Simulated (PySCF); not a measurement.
Unknown compound

An unknown has the formula C5H8O2. Its calculated NMR data are:

1H NMR (600 MHz, computed): δ 7.75 (dd, J = 15.6, 7.7 Hz, 1H), 5.05 (d, J = 15.6 Hz, 1H), 4.69 (d, J = 7.7 Hz, 1H), 2.26 (q, J = 8.5 Hz, 2H), 1.09 (t, J = 8.5 Hz, 3H).

13C{1H} NMR (computed): δ 174.3 (C), 147.8 (CH), 100.4 (CH2), 28.7 (CH2), 9.3 (CH3).

Theory: structure optimised with PBE0-D3(BJ)/def2-SVP, J: B3LYP/pcJ-1 (without the spin–dipole term), NMR shieldings at PBE0/pcSseg-1/GIAO, in PySCF 2.14.0 with density-fitted response routines (relativity neglected, averaged over atoms made equivalent by symmetry, fast rotation or ring inversion, a single conformation, no solvent model).

δ = σ(ref) − σ, references computed at the same level: TMS for 1H (31.27 ppm), 13C (184.41 ppm).

Which candidate is it?
A. CC(=O)/C=C(\C)O
B. CC(=O)CC(C)=O
C. C1OCC12COC2
D. O=C1CCCCO1
E. COC(=O)C1CC1
F. C=COC(=O)CC

## Answers

F. 

- The formula gives 2 degrees of unsaturation (no ring in the answer).
- 5 carbon signals for 5 carbons: no two carbons are equivalent.
- Carbon types of the structure: 1 × C, 1 × CH, 2 × CH2, 1 × CH3, which accounts for all hydrogens.
- δC 174.3: ester carbonyl carbon; lone-pair donation from the attached heteroatom keeps it upfield of a ketone carbonyl.
- δC 147.8: alkene carbon bearing oxygen; an sp2 carbon further deshielded by the attached heteroatom.
- δC 100.4: β carbon of an enol-ether or enamine type C=C; the O or N lone pair pushes π density onto this β carbon and shields it.
- δC 28.7: sp3 CH2 α to a carbonyl; α to the electron-withdrawing carbonyl group.
- δC 9.3: methyl carbon; saturated and bonded to C and H only.
- The protons at 5.05 and 7.75 share a coupling of 15.6 Hz (vicinal, trans across C=C).
- The protons at 2.26 and 1.09 share a coupling of 8.5 Hz (vicinal).
- The protons at 4.69 and 7.75 share a coupling of 7.7 Hz (vicinal, cis across C=C).

The others: O=C1CCCCO1 would give 4 signals for carbon-bound and other non-exchanging H, not 5; CC(=O)/C=C(\C)O would give 3 signals for carbon-bound and other non-exchanging H, not 5; C1OCC12COC2 would give 2 carbon signals, not 5; CC(=O)CC(C)=O would give 3 carbon signals, not 5; COC(=O)C1CC1 would give 4 carbon signals, not 5.

Multiplet labels drop couplings under 1 Hz and merge nearly equal ones. Unscaled 3J(H,H) at this level run about 10 % above measured values. Shifts are as computed. Against solution values, carbons near 30 ppm lie about +2 ppm off and those near 130 ppm about +5 ppm. Of 1211 compounds with measured shifts, 218 miss one by over three times the rms of a fit or turn the order of signals round; such compounds aren't used in these exercises.

Wall times with 15 atoms in the input: PBE0/pcSseg-1 NMR shielding (6 runs), 9.6 to 29 s each; B3LYP/pcJ-1 indirect spin-spin coupling, 25 s. They ran on one thread of Intel Xeon Platinum 8375C (where recorded). Each time covers all that its run computed. Some hosts were shared with other jobs.
